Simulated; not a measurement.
Th, 90 electrons, occupied as [Rn] 6d2 7s2 (the NIST ground configuration). Calculated with a radial shooting solver on a logarithmic mesh with Libxc functionals: scalar-relativistic Kohn-Sham, r2SCAN, spin-polarised, spherical densities, finite nucleus; open shells are filled with parallel spins first (spin-orbit coupling, left out, can overturn this in heavy ions); meta-GGA in the generalised Kohn-Sham scheme; Fermi nuclear charge, rms radius 5.7848 fm.

Unscreened Slater integrals over Kohn-Sham orbitals (cm^-1). They are taken over the spin-up orbitals.

| integral | value |
|---|---|
| F0(6d,6d) | 64555 |
| F2(6d,6d) | 33438 |
| F4(6d,6d) | 22012 |
| F0(6d,7s) | 54904 |
| G2(6d,7s) | 20841 |
| F0(6d,6p) | 77092 |
| F2(6d,6p) | 34938 |
| G1(6d,6p) | 36756 |
| G3(6d,6p) | 22967 |
| F0(6d,6s) | 80109 |
| G2(6d,6s) | 17689 |
| F0(7s,7s) | 49696 |
| F0(7s,6p) | 60892 |
| G1(7s,6p) | 6027.4 |
| F0(7s,6s) | 62339 |
| G0(7s,6s) | 2685.2 |
| F0(6p,6p) | 104170 |
| F2(6p,6p) | 56862 |
| F0(6p,6s) | 113510 |
| G1(6p,6s) | 71289 |
| F0(6s,6s) | 127180 |

Derived for the open shells (J is the average intra-shell exchange parameter used in DFT+U). 6d: Racah B = F2/49 - 5 F4/441 = 432.8 cm^-1, C = 35 F4/441 = 1747 cm^-1, C/B = 4.04, F4/F2 = 0.658, J = (F2 + F4)/14 = 3961 cm^-1.

Timing: the run behind this took 0.29 s on one thread (processor not recorded).
